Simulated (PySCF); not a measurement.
Compound: C₈H₇ (doublet state).
Cartesian coordinates in Å at the GFN2-xTB level; atoms count from 1:
```
atom  x, y, z in Å
C1     4.167    0.606   -0.091
C2     2.963    0.591    0.148
C3     1.677    0.680    0.400
C4     0.412    0.527    0.646
C5    -0.294   -0.805    0.722
C6    -1.336   -0.929   -0.401
C7    -2.373    0.074   -0.278
C8    -3.212    0.918   -0.147
H9     5.192    0.547   -0.295
H10   -0.240    1.384    0.786
H11   -0.798   -0.883    1.690
H12    0.431   -1.617    0.636
H13   -1.796   -1.921   -0.361
H14   -0.844   -0.815   -1.371
H15   -3.955    1.651   -0.048
```

The hyperfine couplings belong to this conformer and change with its torsions.

Identity: `C#C/[C]=C\CCC#C` [radical].

Computed, not measured: UKS B3LYP, pcH-1 on C H, non-relativistic, mean-field spin-orbit, GIAO (PySCF). One conformer (not necessarily the lowest) at the GFN2-xTB geometry, without solvent, vibrations or thermal averaging. A GFN2-xTB geometry isn't a minimum of the functional, and hyperfine couplings can be far from their values at a DFT geometry. Stability of the SCF solution: not tested. ⟨S²⟩ is 0.777 where a pure state has 0.75.

The isotropic 13C couplings are +79.3, -70.4, +65.0, +54.4, -44.1, -6.5, +0.6 MHz. Assign them to C1; C2; C3; C4; C5; C6; C8.

| site | a_iso (MHz) | ρ(0) (bohr⁻³) | position | distance from C3 (Å) | spin population | largest \|T\| (MHz) |
| --- | --- | --- | --- | --- | --- | --- |
| C1 | +54.4 | +0.0484 | a main spin site | 2.54 | +0.63 | 83.5 |
| C2 | -70.4 | -0.0626 | 1 bond from C1 | 1.31 | -0.27 | 25.0 |
| C3 | +79.3 | +0.0705 | largest spin population | 0.00 | +0.72 | 109.8 |
| C4 | -44.1 | -0.0392 | 1 bond from C3 | 1.30 | -0.16 | 16.7 |
| C5 | +65.0 | +0.0578 | 2 bonds from C3 | 2.49 | +0.05 | 11.3 |
| C6 | -6.5 | -0.0058 | 3 bonds from C3 | 3.51 | 0.00 | 0.5 |
| C8 | +0.6 | +0.0006 | 5 bonds from C3 | 4.92 | 0.00 | 0.9 |

The isotropic 1H couplings, averaged over equivalent nuclei, are +113.9, -48.3, -5.0, +2.5, -0.3 MHz. Assign them to H9; H10; H11/H12; H13/H14; H15.

```tsv
site	a_iso (MHz)	ρ(0) (bohr⁻³)	position	distance from C3 (Å)	bound to	spin population there	largest |T| (MHz)
H9	-48.3	-0.0108	1 bond from C1	3.59	C1	+0.63	24.4
H10	+113.9	+0.0255	2 bonds from C3, on C4 of spin population -0.16	2.08	C4	-0.16	7.1
H11/H12	-5.0	-0.0011	3 bonds from C3	2.91	C5	+0.05	4.8
H13/H14	+2.5	+0.0006	4 bonds from C3	3.91	C6	0.00	1.7
H15	-0.3	-0.0001	6 bonds from C3	5.73	C8	0.00	0.8
```

ρ(0) is the spin density at the nucleus and T the dipolar tensor; entries for several nuclei are means. The largest Mulliken spin populations are on C3 (+0.72), C1 (+0.63), C2 (-0.27) and C4 (-0.16). The positive populations add up to 1.46 and the negative ones to -0.46, together 2S = 1. Main spin sites, with 60 % or more of the largest population: C1, C3; positions count bonds from the nearest.

Examples of negative spin density at the nucleus (bohr⁻³): C2 (-0.0626), C4 (-0.0392) and H9 (-0.0108).

Class means assume fast exchange of nuclei equivalent by connectivity; if that motion is slow, each nucleus keeps its own coupling.

The PySCF run behind this (15 atoms in its input) needed 2.7 min of wall time on one thread of Intel Xeon at 2.5 GHz, with a peak memory of 0.96 GiB. The host was shared with other jobs.
